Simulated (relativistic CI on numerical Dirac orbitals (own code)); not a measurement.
# Sensitivity of the levels of Lv²²⁺ to α and to the nuclear radius

Method of calculation: Dirac-Coulomb-Breit CI, separate exchange-only KLI orbitals for each configuration, derivatives by finite differences, unscaled Slater integrals, QED left out (own radial code, finite nucleus).

Configuration list (outside the closed core [Xe] 4f14 5d10 6p6): 5f8.6s2, 5f10, 5f9.6s. Levels of other configurations are missing.

With x = (α/α₀)² − 1 an excitation energy changes as ω = ω₀ + qx; K = 2q/ω₀ is the relative enhancement. Terms are leading LS components, so labels can repeat. The field-shift factor is F = δν/δ⟨r²⟩ for the transition from the lowest level.

Lowest level 5f8.6s2 5G_6.

| Level | ω₀ (cm⁻¹) | q (cm⁻¹) | F (GHz/fm²) |
| --- | --- | --- | --- |
| 5f8.6s2 3F_4 | 6519.0 | -3207 | -0.535 |
| 5f8.6s2 3P_2 | 26406.4 | 1108 | 6.72 |
| 5f8.6s2 3P_0 | 51904.2 | 19730 | 19.8 |
| 5f8.6s2 7F_5 | 55334.4 | 66450 | 54.8 |
| 5f8.6s2 7F_6 | 60626.3 | 55990 | 49.5 |
| 5f8.6s2 7F_3 | 62056.9 | 65320 | 55.4 |
| 5f8.6s2 5D_1 | 73550.5 | 69640 | 60.1 |
| 5f8.6s2 5D_4 | 74935.9 | 56230 | 52.9 |
| 5f8.6s2 3M_10 | 81359.8 | 56280 | 55.1 |
| 5f8.6s2 3I_7 | 81752.0 | 55880 | 54.9 |
| 5f8.6s2 3G_5 | 89856.4 | 58720 | 57.9 |
| 5f8.6s2 3K_8 | 90007.3 | 57090 | 57.5 |
| 5f8.6s2 3L_9 | 94348.3 | 57640 | 58.9 |

At this charge energies of transitions that change n are usually good to better than 1 %, and those within a shell (Δn = 0) to a few per cent. Terms inside the open d or f shell come out 10 to 20 % too wide with unscaled integrals.

(1) Which transition from the lowest level has the largest |K|?

Answers

(1) 5f8.6s2 7F_5 at 55334.4 cm⁻¹, K = 2.4.
